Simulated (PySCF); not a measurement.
Molfile (atoms numbered from 1):
```
C5H14N2Si
     RDKit          3D

 22 22  0  0  0  0  0  0  0  0999 V2000
    3.3270    0.0575    0.3972 C   0  0  0  0  0  0  0  0  0  0  0  0
    1.8477    0.2936    0.6493 C   0  0  0  0  0  0  0  0  0  0  0  0
    0.9500   -0.4474   -0.3286 C   0  0  0  0  0  0  0  0  0  0  0  0
   -0.4465   -0.2226   -0.0663 N   0  0  0  0  0  0  0  0  0  0  0  0
   -1.3869   -0.9959   -0.8537 C   0  0  0  0  0  0  0  0  0  0  0  0
   -2.7863   -0.6468   -0.3533 C   0  0  0  0  0  0  0  0  0  0  0  0
   -2.7674    0.7798   -0.0770 N   0  0  0  0  0  0  0  0  0  0  0  0
   -1.1814    1.2850    0.4151 Si  0  0  0  0  0  4  0  0  0  0  0  0
    3.5803   -1.0111    0.4830 H   0  0  0  0  0  0  0  0  0  0  0  0
    3.9510    0.6049    1.1190 H   0  0  0  0  0  0  0  0  0  0  0  0
    3.6198    0.3856   -0.6130 H   0  0  0  0  0  0  0  0  0  0  0  0
    1.6353    1.3773    0.5866 H   0  0  0  0  0  0  0  0  0  0  0  0
    1.5780   -0.0132    1.6737 H   0  0  0  0  0  0  0  0  0  0  0  0
    1.2259   -0.1586   -1.3682 H   0  0  0  0  0  0  0  0  0  0  0  0
    1.1621   -1.5323   -0.2552 H   0  0  0  0  0  0  0  0  0  0  0  0
   -1.1937   -2.0785   -0.7425 H   0  0  0  0  0  0  0  0  0  0  0  0
   -1.3048   -0.7634   -1.9383 H   0  0  0  0  0  0  0  0  0  0  0  0
   -3.0142   -1.2545    0.5466 H   0  0  0  0  0  0  0  0  0  0  0  0
   -3.5383   -0.9027   -1.1195 H   0  0  0  0  0  0  0  0  0  0  0  0
   -3.6285    1.1709    0.2823 H   0  0  0  0  0  0  0  0  0  0  0  0
   -0.7033    2.5055   -0.3190 H   0  0  0  0  0  0  0  0  0  0  0  0
   -1.0050    1.5912    1.8737 H   0  0  0  0  0  0  0  0  0  0  0  0
  1  2  1  0
  2  3  1  0
  3  4  1  0
  4  5  1  0
  5  6  1  0
  6  7  1  0
  7  8  1  0
  8  4  1  0
  1  9  1  0
  1 10  1  0
  1 11  1  0
  2 12  1  0
  2 13  1  0
  3 14  1  0
  3 15  1  0
  5 16  1  0
  5 17  1  0
  6 18  1  0
  6 19  1  0
  7 20  1  0
  8 21  1  0
  8 22  1  0
M  END
```

Geometry: PBE0-D3(BJ)/def2-SVP; GIAO shifts from PySCF 2.14, gas phase, non-relativistic, averaged over equivalent atoms.

At PBE0/pcSseg-1 (213 basis functions, 27 s wall time on 1 thread of an AMD EPYC 9R45 96-Core, shared host):
```json
{"atoms": "C3", "δ (ppm)": "54.8"}
{"atoms": "C5", "δ (ppm)": "54.0"}
{"atoms": "C6", "δ (ppm)": "47.0"}
{"atoms": "C2", "δ (ppm)": "27.9"}
{"atoms": "C1", "δ (ppm)": "14.0"}
{"atoms": "N4", "δ (ppm)": "37.7"}
{"atoms": "N7", "δ (ppm)": "19.9"}
{"atoms": "Si8", "δ (ppm)": "-26.7"}
{"atoms": "H21/H22", "δ (ppm)": "5.12"}
{"atoms": "H18/H19", "δ (ppm)": "3.20"}
{"atoms": "H16/H17", "δ (ppm)": "2.77"}
{"atoms": "H14/H15", "δ (ppm)": "2.59"}
{"atoms": "H12/H13", "δ (ppm)": "1.57"}
{"atoms": "H9/H10/H11", "δ (ppm)": "1.03"}
{"atoms": "H20", "δ (ppm)": "-0.27"}
```

Referencing at the same level of theory: TMS for 13C (σref 184.41) and 29Si (σref 351.99) and 1H (σref 31.27); 15N (σref 265.67) against NH3.

Q: What do these become at KT2/pcSseg-1?

A: 
```json
{"atoms": "C3", "δ at KT2/pcSseg-1": "57.1", "change": "+2.3"}
{"atoms": "C5", "δ at KT2/pcSseg-1": "55.5", "change": "+1.5"}
{"atoms": "C6", "δ at KT2/pcSseg-1": "49.1", "change": "+2.1"}
{"atoms": "C2", "δ at KT2/pcSseg-1": "30.0", "change": "+2.1"}
{"atoms": "C1", "δ at KT2/pcSseg-1": "14.2", "change": "+0.2"}
{"atoms": "N4", "δ at KT2/pcSseg-1": "45.6", "change": "+7.9"}
{"atoms": "N7", "δ at KT2/pcSseg-1": "24.2", "change": "+4.3"}
{"atoms": "Si8", "δ at KT2/pcSseg-1": "-30.2", "change": "-3.5"}
{"atoms": "H21/H22", "δ at KT2/pcSseg-1": "5.38", "change": "+0.26"}
{"atoms": "H18/H19", "δ at KT2/pcSseg-1": "3.39", "change": "+0.19"}
{"atoms": "H16/H17", "δ at KT2/pcSseg-1": "2.92", "change": "+0.15"}
{"atoms": "H14/H15", "δ at KT2/pcSseg-1": "2.79", "change": "+0.20"}
{"atoms": "H12/H13", "δ at KT2/pcSseg-1": "1.69", "change": "+0.12"}
{"atoms": "H9/H10/H11", "δ at KT2/pcSseg-1": "1.07", "change": "+0.04"}
{"atoms": "H20", "δ at KT2/pcSseg-1": "-0.19", "change": "+0.08"}
```

References, each an isolated molecule treated in the same way: 13C (σref 183.22), 29Si (σref 361.05), 1H (σref 31.18) vs TMS; NH3 for 15N (σref 264.30).

The largest change is at N4 (nitrogen bonded to 2 C, Si, in a 5-membered ring). Cost: 213 basis functions, 32 s wall time on 1 thread of an AMD EPYC 9R45 96-Core, shared host. The order of the carbon signals is the same at both levels.

Experimental scales use liquid or dissolved standards, which lie at an offset from isolated NH3 (liquid NH3: subtract about 20 ppm).
